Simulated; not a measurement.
The numbers below are computed, except where a source is named.
Species: Mt. Configuration: [Rn] 5f14 6d7 7s2 (a chosen configuration; the ground configuration is not known).

Code: a radial shooting solver on a logarithmic mesh with Libxc functionals. Model: Dirac Kohn-Sham, PBEsol, spin-unpolarised, spherical densities, point nucleus; open shells fill j = l - 1/2 first.

Energy parts (hartree):
total: -44057.7204
kinetic: 62216.7109
electron-nucleus: -121460.0876
Hartree: 15842.7172
exchange-correlation: -657.0609

Orbitals (lengths in bohr, moments of r in powers of bohr; r(max) is where P^2 peaks):
| orbital | occ. | eigenvalue (hartree) | <r^4> | r(max) | <r> |
|---|---|---|---|---|---|
| 1s1/2 | 2 | -6573.709 | 7.277e-08 | 0.005606 | 0.01026 |
| 2s1/2 | 2 | -1317.985 | 8.920e-06 | 0.03630 | 0.04221 |
| 2p1/2 | 2 | -1275.538 | 4.792e-06 | 0.02420 | 0.03315 |
| 2p3/2 | 4 | -932.5750 | 0.00001329 | 0.03573 | 0.04606 |
| 3s1/2 | 2 | -349.9204 | 0.0003213 | 0.1043 | 0.1116 |
| 3p1/2 | 2 | -331.0902 | 0.0002639 | 0.09538 | 0.1038 |
| 3p3/2 | 4 | -248.6453 | 0.0005508 | 0.1178 | 0.1268 |
| 3d3/2 | 4 | -221.8081 | 0.0003334 | 0.08924 | 0.1082 |
| 3d5/2 | 6 | -207.3106 | 0.0004028 | 0.09478 | 0.1145 |
| 4s1/2 | 2 | -98.11997 | 0.006091 | 0.2311 | 0.2399 |
| 4p1/2 | 2 | -89.33520 | 0.005965 | 0.2261 | 0.2362 |
| 4p3/2 | 4 | -66.10850 | 0.01127 | 0.2674 | 0.2787 |
| 4d3/2 | 4 | -53.17522 | 0.01080 | 0.2534 | 0.2704 |
| 4d5/2 | 6 | -49.33702 | 0.01262 | 0.2642 | 0.2819 |
| 4f5/2 | 6 | -32.32740 | 0.01061 | 0.2168 | 0.2616 |
| 4f7/2 | 8 | -31.21152 | 0.01141 | 0.2214 | 0.2670 |
| 5s1/2 | 2 | -24.55680 | 0.09076 | 0.4624 | 0.4777 |
| 5p1/2 | 2 | -20.76915 | 0.1013 | 0.4688 | 0.4880 |
| 5p3/2 | 4 | -14.26830 | 0.1922 | 0.5477 | 0.5732 |
| 5d3/2 | 4 | -8.96359 | 0.2642 | 0.5691 | 0.6110 |
| 5d5/2 | 6 | -8.03513 | 0.3132 | 0.5919 | 0.6374 |
| 6s1/2 | 2 | -4.10489 | 1.751 | 0.9314 | 0.9990 |
| 6p1/2 | 2 | -2.82596 | 2.490 | 0.9876 | 1.081 |
| 5f5/2 | 6 | -1.88532 | 0.8376 | 0.6496 | 0.7686 |
| 5f7/2 | 8 | -1.70491 | 0.9370 | 0.6630 | 0.7883 |
| 6p3/2 | 4 | -1.59078 | 5.900 | 1.190 | 1.331 |
| 7s1/2 | 2 | -0.29881 | 106.9 | 2.274 | 2.687 |
| 6d3/2 | 4 | -0.25866 | 34.17 | 1.489 | 1.900 |
| 6d5/2 | 3 | -0.17868 | 53.99 | 1.592 | 2.089 |
| 7p1/2 | 0 | -0.08929 | 442.7 | 2.836 | 3.636 |

The highest occupied level is 6d5/2 at -4.862 eV. The density falls to 0.001 e/bohr^3 at r = 4.53 bohr.

Cost: the calculation behind this took 0.25 s (wall time) on one thread (processor not recorded).
